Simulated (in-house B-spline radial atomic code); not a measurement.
Inner levels of moscovium as electrons are removed. A shift is the extra binding of the orbital against the neutral atom ([Rn] 5f14 6d10 7s2 7p1/2(2) 7p3/2(1)). The density at the nucleus is averaged over the nuclear charge. Computed with a radial B-spline atomic code at the basis-set limit: Dirac-Hartree-Fock, jj configuration that fills j = l - 1/2 first, finite nuclei.

For ions that NIST doesn't list, the configuration is carried over from the isoelectronic series.

A number in brackets counts the electrons of a j subshell.

```
  ion                configuration  shift of 4d5/2 (eV)  shift of 3d5/2 (eV)  shift of 3s1/2 (eV)  radius of 4d5/2 (bohr)  radius of 3d5/2 (bohr)  radius of 3s1/2 (bohr)  Σ<r²> (bohr²)  change of density at nucleus (bohr⁻³)
Mc32+  [Xe] 4f14 5d10 5f5/2(3) 6s2               906.51               934.84               937.75                 0.25828                 0.10741                 0.10161         9.7272                                20317.7
Mc33+  [Xe] 4f14 5d10 5f5/2(2) 6s2               954.92               986.53               989.35                 0.25807                  0.1074                 0.10161         9.2956                                22938.9
Mc34+  [Xe] 4f14 5d10 5f5/2(1) 6s2                    ?                    ?                    ?                       ?                       ?                       ?              ?                                      ?
Mc35+  [Xe] 4f14 5d10 5f5/2(1) 6s1              1043.53               1080.4              1082.85                 0.25773                 0.10738                 0.10161         8.2451                                -1313.4
Mc36+      [Xe] 4f14 5d10 5f5/2(1)              1083.41              1122.17              1124.33                 0.25761                 0.10737                  0.1016         7.6257                               -29014.7
Mc37+               [Xe] 4f14 5d10               1134.2              1176.74               1178.8                 0.25737                 0.10736                  0.1016         7.2445                               -27319.6
Mc38+  [Xe] 4f14 5d3/2(4) 5d5/2(5)                    ?                    ?                    ?                       ?                       ?                       ?              ?                                      ?
Mc39+  [Xe] 4f14 5d3/2(4) 5d5/2(4)              1237.96              1289.58              1292.53                 0.25724                 0.10733                 0.10158         6.5492                               -22412.5
Mc40+  [Xe] 4f14 5d3/2(4) 5d5/2(3)              1290.59              1346.96              1350.38                   0.257                 0.10731                 0.10157         6.2124                                 -19874
Mc41+  [Xe] 4f14 5d3/2(4) 5d5/2(2)              1343.72              1404.98              1408.89                 0.25676                  0.1073                 0.10156         5.8825                                 -17277
Mc42+  [Xe] 4f14 5d3/2(4) 5d5/2(1)              1397.34              1463.64              1468.04                 0.25651                 0.10728                 0.10155         5.5594                               -14623.5
Mc43+           [Xe] 4f14 5d3/2(4)              1451.46              1522.93              1527.84                 0.25625                 0.10726                 0.10154         5.2428                               -11913.7
Mc44+           [Xe] 4f14 5d3/2(3)                    ?                    ?                    ?                       ?                       ?                       ?              ?                                      ?
Mc45+           [Xe] 4f14 5d3/2(2)              1565.42              1647.66               1652.7                 0.25562                  0.1072                 0.10151         4.6594                                -5641.4
Mc46+           [Xe] 4f14 5d3/2(1)              1623.15              1711.01              1716.12                  0.2553                 0.10718                 0.10149         4.3762                                -2412.5
```

**Question.** Fill in the row of Mc34+.

**Answer.** shift of 4d5/2 (eV): 1004.04; shift of 3d5/2 (eV): 1039.08; shift of 3s1/2 (eV): 1041.81; radius of 4d5/2 (bohr): 0.25785; radius of 3d5/2 (bohr): 0.10739; radius of 3s1/2 (bohr): 0.10161; Σ<r²> (bohr²): 8.8769; change of density at nucleus (bohr⁻³): 25624.7.

**Question.** Fill in the row of Mc38+.

**Answer.** shift of 4d5/2 (eV): 1185.82; shift of 3d5/2 (eV): 1232.84; shift of 3s1/2 (eV): 1235.34; radius of 4d5/2 (bohr): 0.25747; radius of 3d5/2 (bohr): 0.10735; radius of 3s1/2 (bohr): 0.10159; Σ<r²> (bohr²): 6.8932; change of density at nucleus (bohr⁻³): -24894.3.

**Question.** Fill in the row of Mc44+.

**Answer.** shift of 4d5/2 (eV): 1508.18; shift of 3d5/2 (eV): 1584.97; shift of 3s1/2 (eV): 1589.94; radius of 4d5/2 (bohr): 0.25594; radius of 3d5/2 (bohr): 0.10723; radius of 3s1/2 (bohr): 0.10152; Σ<r²> (bohr²): 4.9482; change of density at nucleus (bohr⁻³): -8807.7.

Run times: 16 timed runs behind this needed 0.84 to 1.8 s of wall time each (median 1.1 s), on one thread (processor not recorded).
